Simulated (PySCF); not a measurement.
# (H3Sn)2Se: shieldings with and without spin–orbit coupling

Bonds: Sn1-Se5 2.541 Å, Se5-Sn6 2.548 Å. Sn1 carries H2, H3, H4; Sn6 carries H7, H8, H9.

Level of theory for the GIAO shieldings: PBE0/pcSseg-1 (x2c-TZVPall-2c with s functions decontracted on Se, x2c-TZVPall-2c with s functions decontracted on Sn), gas phase, finite nuclei, structure from PBE0-D3(BJ)/def2-SVP (PySCF 2.14 with density-fitted X2C routines).

Equivalent atoms are averaged.

Isotropic shieldings, spin-free X2C:
```tsv
atoms	σ (ppm)
Sn1/Sn6	2817
Se5	2487
H2/H3/H4/H7/H8/H9	26.11
```

Question: What does spin–orbit coupling add to each value?

Answer: 
| atoms | place against the nearest atom past Zn | spin change | σ, full (ppm) |
| --- | --- | --- | --- |
| Sn1/Sn6 | itself | +911 | 3728 |
| Se5 | itself | +310 | 2797 |
| H2/H3/H4/H7/H8/H9 | bonded | -0.18 | 25.94 |

Spin change: spin–orbit X2C less spin-free X2C; at a heavy nucleus it also holds the spin-dependent field terms, which shield all compounds of the element alike (a few ppm at F already). At H2/H3/H4/H7/H8/H9 (bonded): deshielded by 0.18 ppm, so its chemical shift rises against a spin-free estimate.

Question: How much does spin–orbit coupling lower the total energy, and what happens to the HOMO–LUMO gap?

Answer: With screened-nuclear spin–orbit coupling the energy falls by 46.7 eV, nearly all of it in the cores of the heavy atoms; the gap goes from 5.80 to 5.79 eV.

Cost: of two timed runs behind this (inputs of 9 atoms), the shorter needed 2.6 min of wall time and the longer 9.2 min, on one thread of Arm Neoverse V1. The hosts were shared with other jobs.
